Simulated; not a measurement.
`BC(C)(F)Cl` + `N=C(O)Cl` → `BOC(=N)Cl` + `CC(F)Cl` at 600 K and 1 bar (ligand exchange at a B–C bond).

Gas-phase electronic energies from the program, PBE0-D4/def2-TZVP geometries. CCSD(T)/CBS adds triple-zeta CCSD(T) − MP2 to the extrapolated MP2 energy (def2 sets, frozen cores). One conformer a species, not always the lowest. Close contacts that the SMILES don't draw, and that count in the energies: Cl···B 2.08 Å in `BC(C)(F)Cl`.

```csv
species,CCSD(T)/CBS energy (Eh),H − E (kJ/mol),S (J/(mol·K))
`BC(C)(F)Cl`,-663.45757,237.9,404.1
`N=C(O)Cl`,-628.89533,134.5,334.5
`BOC(=N)Cl`,-654.30551,175.5,388.2
`CC(F)Cl`,-638.08166,196.9,354.6
```

H − E and S are ideal-gas, rigid-rotor, harmonic terms from PBE0-D4/def2-TZVP, for one conformer and one mirror image of each species. 1 Eh = 2625.50 kJ/mol, R = 8.31446 J/(mol·K).

Problem. By hand: ΔE, ΔH, ΔS and ΔG.

Solution. ΔE = (-654.30551) + (-638.08166) − (-663.45757) − (-628.89533) = -0.03427 Eh = -90.0 kJ/mol. Δ(H − E) = 175.5 + 196.9 − 237.9 − 134.5 = 0.0, so ΔH = -90.0 kJ/mol. ΔS = 388.2 + 354.6 − 404.1 − 334.5 = 4.2 J/(mol·K). ΔG = -90.0 − 600 × (4.2)/1000 = -92.5 kJ/mol.

Problem. By hand: the equilibrium constant, and the temperature at which ΔG would vanish if ΔH and ΔS stayed fixed.

Solution. log₁₀ K = −ΔG/(RT ln 10) = 8.1. ΔH and −TΔS have one sign here, so there is no such temperature. One of them is within its doubt of zero, so this could turn.

The number of gas molecules stays the same, so ΔS is small and ΔH decides. A doubt of 5 kJ/mol in ΔE shifts log₁₀ K by 0.4 here. Other conformers and mirror images would add mixing entropy, several J/(mol·K) or more a flexible species. These are equilibria of isolated gas molecules and say nothing of rates. Largest T1 diagnostic: 0.014 (customary marks: 0.02 for closed shells, 0.045 for open ones).

Wall times of runs on species here (6 to 10 atoms): PBE0-D4/def2-TZVP relaxation (4 runs), 17 to 73 s each; PBE0-D4/def2-TZVP vibrational analysis (4 runs), 58 s to 3.9 min each. They ran on 2 to 4 threads of various Arm Neoverse processors (where recorded). Some hosts were shared, so the times are rough. The program was a development build.
